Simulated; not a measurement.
Reactions of F2H5NO2Si2, SMILES `O[SiH](F)N[SiH](O)F`.

Calculated with an electronic-structure code (gas phase, PBE0-D4/def2-TZVP geometries, no zero-point term in ΔE). CCSD(T)/CBS adds triple-zeta CCSD(T) − MP2 to the extrapolated MP2 energy (def2 sets, frozen cores). This one scheme is used for every species. Functionals use def2-TZVPP. B3LYP here is the variant with VWN-RPA as its local correlation; programs differ in this. For Ge outer-core shells are correlated without core-valence functions, which leaves a few kJ/mol of doubt a bond. Scalar relativity is left out up to krypton. One conformer a species, not always the lowest.

```tsv
reaction	MP2/CBS(def2) (kcal/mol)	HF/CBS(def2) (kcal/mol)	B3LYP-D4 (kcal/mol)
`O[Si@@H](F)N[Si@@H](O)F` + `O[SiH](O)S` → `O[SiH](O)S[SiH](O)F` + `N[SiH](O)F`	-0.4	5.3	0.5
`O[Si@@H](F)N[Si@@H](O)F` + `C[SiH](O)[SiH3]` → `O[SiH](F)[SiH3]` + `C[Si@H](O)N[Si@@H](O)F`	1.4	2.0	1.3
`O[Si@@H](F)N[Si@@H](O)F` + CH₃SH → `CS[SiH](O)F` + `N[SiH](O)F`	3.7	7.2	4.7
`O[Si@@H](F)N[Si@@H](O)F` + `N[CH](F)[GeH3]` → `N[C@@H](F)[Si@@H](O)F` + `O[SiH](F)[NH][GeH3]`	15.5	14.4	14.8
`O[Si@@H](F)N[Si@@H](O)F` + H₂ → `O[SiH](F)N[SiH2]F` + H₂O	25.5	23.0	25.4
`O[Si@@H](F)N[Si@@H](O)F` + `NBS` → `O[SiH](F)NBS` + `N[SiH](O)F`	3.8	3.4	4.3
`O[Si@@H](F)N[Si@@H](O)F` + `C[SiH](F)S` → `O[SiH2]N[SiH](O)F` + `FC[SiH](F)S`	72.2	69.5	66.9
`O[Si@@H](F)N[Si@@H](O)F` + CH₄ → `C[Si@H](O)N[Si@@H](O)F` + H–F	37.3	44.6	39.1
`O[Si@@H](F)N[Si@@H](O)F` + `C[SiH2]O` → `C[SiH](O)F` + `O[SiH2]N[SiH](O)F`	1.0	1.0	1.3
`O[Si@@H](F)N[Si@@H](O)F` + NH₃ → `N[SiH](O)F` + `N[SiH](O)F`	2.6	1.1	3.0
```

(1) Give the CCSD(T)/CBS values in the same order. (Best estimate.)

Largest T1 diagnostic: 0.013, for `O[SiH](F)[SiH3]`.

## Answers

(1) The calculation gave: 0.8, 1.5, 4.6, 15.4, 24.3, 3.9, 69.7, 37.6, 1.2, 2.8 kcal/mol.

Wall times of runs on species here (2 to 15 atoms): PBE0-D4/def2-TZVPP single point (25 runs), 0.05 to 14 s each on 2 to 4 threads, plus one NVIDIA H100 GPU for 5 of the runs; PBE0-D4/def2-TZVP vibrational analysis (17 runs), 0.15 s to 5 min each on 2 to 4 threads, plus one NVIDIA H100 GPU for one of the runs. They ran on various AMD EPYC, Arm Neoverse and Intel Xeon processors (where recorded). Some hosts and some GPUs were shared, and the program was a development build.
